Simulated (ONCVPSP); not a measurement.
# Pseudopotential generation for Cs (Z = 55): ONCV, LDA (Perdew-Wang 92), fully relativistic.

```json
{
  "Element": "caesium",
  "Generator": "ONCVPSP 4.0.1",
  "Type": "optimised norm-conserving Vanderbilt (ONCV)",
  "Functional": "LDA (Perdew-Wang 92)",
  "Relativity": "fully relativistic",
  "Frozen core": "[Kr] 4d10",
  "Valence charge": "9",
  "Reference configuration": "5s2 5p6 6p1",
  "Partial waves": "5s: rc 1.60 bohr, ncon 4, nbas 7, qcut 5.1 1/bohr, 2 projectors, debl 2.3 Ha; 5p+6p: rc 4.00 bohr, ncon 4, nbas 8, qcut 3.3 1/bohr, 2 projectors; d scattering state at 0.13 Ha: rc 3.95 bohr, ncon 4, nbas 8, qcut 2.9 1/bohr, 2 projectors, debl 3.2 Ha",
  "Local potential": "polynomial inside 1.60 bohr (lpopt 2, dvloc0 0 Ha)",
  "Core correction": "polynomial model core, fcfact 0.2"
}
```

Open shells are filled in proportion to 2j + 1.

All-electron outer shells of the reference configuration (LDA (PZ), scalar-relativistic, ld1.x):

```tsv
shell	level (eV)	outermost node (bohr)	outermost maximum (bohr)
5s	-28.18	0.82	1.54
5p	-14.85	0.89	1.76
6p	-1.32	2.58	6.55
```

Question: Does this generation succeed?

Answer: No. ONCVPSP 4.0.1 stopped with "ERROR pspot: first pseudo wave function has node, program will stop": the optimised pseudo-wave of the first projector has a node, so the radial equation cannot be inverted for a potential. It happened in the s channel.

Run time: the ONCVPSP run behind this lasted 0.32 s of wall time on one thread (processor not recorded).
